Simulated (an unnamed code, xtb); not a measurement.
One start, two levels: WOCl4, start shape: trigonal bipyramidal, trans Cl/Cl.

```xyz
6

W      0.0843    -0.0513     0.0110
Cl     0.9106     1.7002     1.8546
Cl    -0.7420    -1.8029    -1.8327
Cl    -0.0568     1.9158    -1.7946
Cl    -2.0441    -0.6359     1.5203
O      1.8483    -1.1259     0.2413
```
Charge 0, spin multiplicity 1.

With GFN2-xTB in xtb the first stationary point (minimum) lies 96.2 kcal/mol below the start; the intended bonds are there, in a shape that is square pyramidal, O at the apex; point group C4v.

Task: What does PBE0/def2-TZVP with def2 ECPs, restricted in the unnamed code give from the same start?

Result: The same connectivity: the first stationary point (minimum) lies 165.6 kcal/mol below the start; the intended bonds are there, in a shape that is square pyramidal, O at the apex, trans Cl/Cl, Cl/Cl; point group C4v.
Distances (Å): W1–Cl2 2.289, W1–Cl3 2.289, W1–Cl4 2.288, W1–Cl5 2.288, W1–O6 1.668; angles (°): Cl2–W1–Cl3 152.3, Cl2–W1–Cl4 86.7, Cl2–W1–Cl5 86.7, Cl2–W1–O6 103.8, Cl3–W1–Cl4 86.7, Cl3–W1–Cl5 86.7, Cl3–W1–O6 103.8, Cl4–W1–Cl5 152.0, Cl4–W1–O6 104.0, Cl5–W1–O6 104.0. Spin–orbit coupling is left out, which matters for heavy atoms. Bonds are judged by distance (1.2 times the sum of covalent radii, 1.32 for bridging hydrogen, 1.5 where pieces are held stiffly; atoms across a flat four-ring of two O, N, S or halogen bridges, and doubly bridged s-block atoms, are not joined).
